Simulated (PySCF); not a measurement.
Compound: C₅H₁₁NO.
SMILES with atom numbers: `[CH3:1][N:2]1[CH2:3][CH2:4][O:5][CH2:6][CH2:7]1` (hydrogens: H8, H9, H10 on C1; H11, H12 on C3; H13, H14 on C4; H15, H16 on C6; H17, H18 on C7)

Structure used (PBE0-D3(BJ)/def2-TZVP), in Å, numbered top down from 1:
```
atom  x, y, z in Å
C1     1.640    0.605    1.201
N2     0.387    0.129    0.671
C3     0.566   -1.040   -0.165
C4    -0.774   -1.521   -0.679
O5    -1.445   -0.509   -1.393
C6    -1.631    0.627   -0.582
C7    -0.313    1.161   -0.065
H8     2.343    0.928    0.412
H9     2.121   -0.186    1.780
H10    1.462    1.454    1.865
H11    1.038   -1.832    0.424
H12    1.227   -0.822   -1.026
H13   -1.391   -1.852    0.170
H14   -0.643   -2.359   -1.366
H15   -2.134    1.376   -1.197
H16   -2.281    0.376    0.270
H17   -0.497    2.011    0.598
H18    0.290    1.525   -0.919
```

Theory: PySCF, PBE0-D3(BJ)/def2-TZVP geometry optimisation, gas phase.

Masses are those of the commonest isotopes; rigid-rotor values at the optimised geometry. The values belong to one conformer with, in the numbering `[CH3:1][N:2]1[CH2:3][CH2:4][O:5][CH2:6][CH2:7]1`, C1–N2–C3–C4 179°, N2–C3–C4–O5 57°, C3–C4–O5–C6 -58°, C4–O5–C6–C7 58°.

Task: Give the principal moments of inertia and the rotational constants in GHz.

Result: Ia = 103.38, Ib = 213.37, Ic = 290.84 u·Å²; 505379 MHz·u·Å²/I gives 4889, 2369 and 1738 MHz, that is A = 4.8887, B = 2.3686, C = 1.7377 GHz.

Task: Classify the top.

Result: An asymmetric top; Ray's κ = -0.600.

Task: Is it planar, by Δ = Ic − Ia − Ib?

Result: Not planar: Δ = Ic − Ia − Ib = -25.90 u·Å². For a rigid frame Δ = −2 Σ m c², so Σ m c² = 12.95 u·Å² lies off the ab plane: 8.58 from hydrogen and 4.38 from heavier atoms. The atom farthest from that plane is 1.31 Å away.

Task: Where do the levels up to J = 5 lie, in MHz?

Result: Above 0(0,0):
J = 1: 1(0,1) 4106, 1(1,1) 6626, 1(1,0) 7257
J = 2: 2(0,2) 12214, 2(1,2) 14208, 2(1,1) 16101, 2(2,1) 23661, 2(2,0) 23765
J = 3: 3(0,3) 24133, 3(1,3) 25520, 3(1,2) 29294, 3(2,2) 35980, 3(2,1) 36484, 3(3,1) 50218, 3(3,0) 50229
J = 4: 4(0,4) 39651, 4(1,4) 40503, 4(1,3) 46737, 4(2,3) 52323, 4(2,2) 53733, 4(3,2) 66823, 4(3,1) 66898, 4(4,1) 86513, 4(4,0) 86514
J = 5: 5(0,5) 58627, 5(1,5) 59099, 5(1,4) 68271, 5(2,4) 72623, 5(2,3) 75582, 5(3,3) 87613, 5(3,2) 87905, 5(4,2) 107276, 5(4,1) 107284, 5(5,1) 132582, 5(5,0) 132582
The levels of one J sum to (2J + 1)J(J + 1)(A + B + C)/3.

Task: Predict some low-J microwave lines.

Result: The dipole components are |μa| = 1.25 D, |μb| = 0.00 D, |μc| = 0.15 D; the mirror of this Cs structure is the ac plane, so μb vanishes by symmetry and there are no b-type lines. The squared components, which scale the intensities, stand as 1.00 : 0.02 (a : c). Some lines, for components of 0.1 D or more:

```csv
type,branch,"J(Ka,Kc)",MHz,lower level (cm⁻¹)
c,Q,"5(1,5) ← 5(0,5)",473,1.956
c,Q,"4(1,4) ← 4(0,4)",852,1.323
a,Q,"4(2,2) ← 4(2,3)",1410,1.745
a,Q,"3(1,2) ← 3(1,3)",3775,0.851
a,R,"1(0,1) ← 0(0,0)",4106,0.000
c,Q,"5(2,4) ← 5(1,4)",4352,2.277
c,R,"1(1,0) ← 0(0,0)",7257,0.000
a,R,"3(1,3) ← 2(1,2)",11312,0.474
c,Q,"5(3,3) ← 5(2,3)",12031,2.521
a,R,"4(0,4) ← 3(0,3)",15518,0.805
a,R,"4(2,2) ← 3(2,1)",17250,1.217
a,R,"4(1,3) ← 3(1,2)",17443,0.977
a,R,"5(4,2) ← 4(4,1)",20763,2.886
a,R,"5(3,2) ← 4(3,1)",21007,2.231
c,R,"3(3,0) ← 2(2,0)",26464,0.793
c,R,"5(1,4) ← 4(0,4)",28620,1.323
c,R,"4(3,1) ← 3(2,1)",30415,1.217
c,R,"5(4,2) ← 4(3,2)",40453,2.229
```

Task: Estimate the classical rotational partition function at 25 K, 298.15 K and 500 K.

Result: Point group Cs, symmetry number σ = 1; q = (√π/σ)·√((kT/h)³/(ABC)), k/h = 20836.6 MHz/K: 4700 at 25 K, 193000 at 298.15 K, 420000 at 500 K.

Whether it is a minimum is left open (no frequencies). Constants of a rigid frame at the computed geometry: no zero-point averaging, no centrifugal distortion. A rigid rotor knows nothing of internal rotation, which can split or shift real lines. Quadrupole hyperfine structure (14N) is left out.

Hardware: 2 threads of an Intel Xeon at 2.50 GHz, on a shared host. Cost: 15 min wall, 21 min CPU, 1.8 GiB resident at most. These figures are those of the optimisation.
